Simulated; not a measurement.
Sn, configuration [Kr] 4d10 5s1 5p2 6s1 (not the ground configuration).

Calculated with a radial shooting solver on a logarithmic mesh with Libxc functionals: scalar-relativistic Kohn-Sham, exchange-only B88, spin-polarised, spherical densities, point nucleus; open shells are filled with parallel spins first (spin-orbit coupling, left out, can overturn this in heavy ions).

Energy parts (hartree):
| part | energy |
|---|---|
| total | -6174.99904 |
| kinetic | 6449.75411 |
| electron-nucleus | -14927.89934 |
| Hartree | 2465.92156 |
| exchange | -162.77537 |

Orbitals (lengths in bohr, moments of r in powers of bohr; r(max) is where P^2 peaks; r(90%) holds 90 % of the orbital's charge):
orbital  occ.  eigenvalue (hartree)      <r^4>  r(90%)     <r^2>   r(max)
1s up       1             -1066.564  3.405e-06  0.0522  0.001143  0.01877
1s down     1             -1066.561  3.405e-06  0.0522  0.001143  0.01877
2s up       1             -161.1271  0.0005923   0.194   0.01857   0.1061
2s down     1             -161.1264  0.0005923   0.194   0.01857   0.1061
2p up       3             -144.6698  0.0004260   0.178   0.01466  0.08493
2p down     3             -144.6683  0.0004260   0.178   0.01466  0.08493
3s up       1             -31.19336    0.02648   0.499    0.1317   0.3076
3s down     1             -31.19080    0.02648   0.499    0.1317   0.3076
3p up       3             -25.81649    0.02802   0.507    0.1324   0.3009
3p down     3             -25.81376    0.02802   0.507    0.1324   0.3009
3d up       5             -17.53532    0.02551   0.496    0.1175   0.2510
3d down     5             -17.53304    0.02550   0.496    0.1175   0.2510
4s up       1              -5.05741     0.8592    1.19    0.7587   0.7453
4s down     1              -5.05214     0.8533    1.18    0.7572   0.7455
4p up       3              -3.43308      1.260    1.31    0.8990   0.7880
4p down     3              -3.42613      1.237    1.30    0.8937   0.7881
4d up       5              -1.09219      3.941    1.72     1.453   0.8872
4d down     5              -1.07131      3.509    1.68     1.392   0.8852
5s up       1              -0.53968      56.69    3.39     6.042    1.993
5s down     0              -0.41734      54.81    3.35     5.865    1.936
5p up       2              -0.26271      157.2    4.36     9.731    2.421
6s up       1              -0.06351       4257    9.98     52.62    5.963

The highest occupied level is 6s up at -1.728 eV. The configuration is held as typed, so some empty levels lie below it. Spin moment in Bohr magnetons: 4. Summed over all electrons, <r^2> = 101.6 bohr^2, which gives a Langevin (diamagnetic) susceptibility term of -80.5 x 10^-6 cm^3/mol. The density falls to 0.001 e/bohr^3 at r = 4.89 bohr.

Run on one thread of a shared host, so times are rough (Arm Neoverse V2): 0.22 s of CPU time, 0.22 s wall, 15 iterations on 2728 mesh points.
